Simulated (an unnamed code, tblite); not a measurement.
Forces on trans-[Co(CN)2(NH3)4]+ (C2H12CoN6⁺) at its r2SCAN-D4/def2-SVP geometry. Charge 1, multiplicity 1.

The xTB rows come from tblite. The restricted singlet is unstable towards broken spin symmetry in Hartree–Fock (as tested in another run); at PBE-D4/def2-TZVP, BLYP-D4/def2-TZVP this wasn't settled.

GFN2-xTB (tblite), largest force 2.70 eV/Å:

```xyz
21
positions Å, forces eV/Å
Co    0.000    0.000   -0.001    0.001   -0.001   -0.001
C    -1.325   -1.312   -0.386   -1.896   -1.852   -0.531
N    -2.144   -2.114   -0.616    1.894    1.852    0.531
C     1.324    1.312    0.386    1.890    1.854    0.548
N     2.142    2.115    0.623   -1.888   -1.853   -0.548
N    -1.296    0.959    1.145   -0.283    0.217    0.161
H    -0.829    1.520    1.866   -0.117   -0.097   -0.023
H    -1.950    0.313    1.599    0.090    0.113    0.036
H    -1.885    1.614    0.624    0.036   -0.036    0.060
N     1.285   -0.970   -1.149    0.258   -0.240   -0.170
H     2.028   -0.355   -1.497   -0.096   -0.114   -0.040
H     0.821   -1.414   -1.948    0.114    0.089    0.025
H     1.762   -1.734   -0.662   -0.011    0.060   -0.051
N    -0.589    1.066   -1.559   -0.053    0.185   -0.340
H    -1.560    0.862   -1.818    0.102    0.114    0.018
H    -0.033    0.887   -2.400   -0.063    0.018    0.045
H    -0.496    2.072   -1.388   -0.103   -0.095   -0.046
N     0.600   -1.055    1.561    0.076   -0.160    0.349
H     1.607   -0.951    1.725   -0.101   -0.108   -0.014
H     0.382   -2.051    1.457    0.111    0.097    0.044
H     0.156   -0.765    2.436    0.039   -0.043   -0.053
```

PBE-D4/def2-TZVP (unnamed code), largest force 0.22 eV/Å:

```
Co 0.001 0.000 -0.002
C 0.101 0.108 0.036
N -0.096 -0.099 -0.032
C -0.103 -0.107 -0.030
N 0.097 0.099 0.029
N -0.139 0.102 0.136
H 0.076 0.021 0.016
H -0.021 -0.076 -0.004
H -0.027 0.033 -0.061
N 0.141 -0.100 -0.136
H 0.023 0.075 0.015
H -0.074 -0.016 -0.025
H 0.015 -0.045 0.057
N -0.074 0.122 -0.167
H -0.054 -0.054 0.023
H 0.055 -0.031 -0.040
H 0.033 0.049 0.053
N 0.072 -0.124 0.166
H 0.059 0.045 -0.025
H -0.043 -0.044 -0.052
H -0.043 0.043 0.043
```

BLYP-D4/def2-TZVP (unnamed code), largest force 0.49 eV/Å:

```
Co 0.001 0.000 -0.002
C -0.253 -0.242 -0.067
N 0.025 0.020 0.003
C 0.250 0.243 0.073
N -0.024 -0.020 -0.007
N -0.320 0.235 0.290
H 0.042 0.008 0.009
H -0.010 -0.042 0.001
H -0.023 0.026 -0.036
N 0.318 -0.237 -0.291
H 0.009 0.042 0.007
H -0.040 -0.007 -0.017
H 0.016 -0.033 0.034
N -0.150 0.268 -0.384
H -0.029 -0.028 0.015
H 0.033 -0.017 -0.033
H 0.015 0.028 0.030
N 0.152 -0.266 0.385
H 0.033 0.022 -0.015
H -0.021 -0.023 -0.031
H -0.026 0.024 0.035
```

Wall-clock times with 21 atoms in the input: PBE-D4/def2-TZVP single point in the unnamed code, 9 s on 4 threads; BLYP-D4/def2-TZVP single point in the unnamed code, 10 s on 4 threads. They ran on Arm Neoverse V2. The times give a sense of scale, and aren't a controlled comparison. The hosts were shared, and the unnamed code was a development build.
